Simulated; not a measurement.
Trial structure: [SO2(OH)]−, start shape: trigonal planar; pre-relaxed with PBE0-D3(BJ)/def2-TZVPD. The geometry shown is the pre-relaxed one.

```xyz
5

S      0.2412     0.4178     0.6201
O      1.5367     0.2161    -0.0657
O     -0.5812     1.4389    -0.0657
O     -0.5965    -1.0331     0.2399
H     -0.6002    -1.0396    -0.7287
```
Charge -1, spin multiplicity 1.

Question: What does the optimisation end at, by frozen-core MP2/def2-TZVPD, restricted?

Answer: After 6 energy evaluations the energy has fallen by 0.78 kJ/mol and the intended bonds are there, in a shape that is pyramidal, angles summing to 315°. The end point (Cs): first-order saddle, 182i cm⁻¹. The lowest imaginary mode moves mainly H5. The symmetry of the start probably held the run here.
Followed downhill from there, the structure relaxes by a further 1.93 kJ/mol and now the bonds are those of the previous point, in a shape that is pyramidal, angles summing to 314° (now against before: another conformation, H–O–S–O torsions 10/106° against 58°). The end point (C1): minimum.

Final distances S1–O2 1.479 Å, S1–O3 1.493 Å, S1–O4 1.752 Å; angles at S1 99, 103, 113°.

Bonds are judged by distance (1.2 times the sum of covalent radii, 1.32 for bridging hydrogen, 1.5 where pieces are held stiffly; atoms across a flat four-ring of two O, N, S or halogen bridges, and doubly bridged s-block atoms, are not joined).
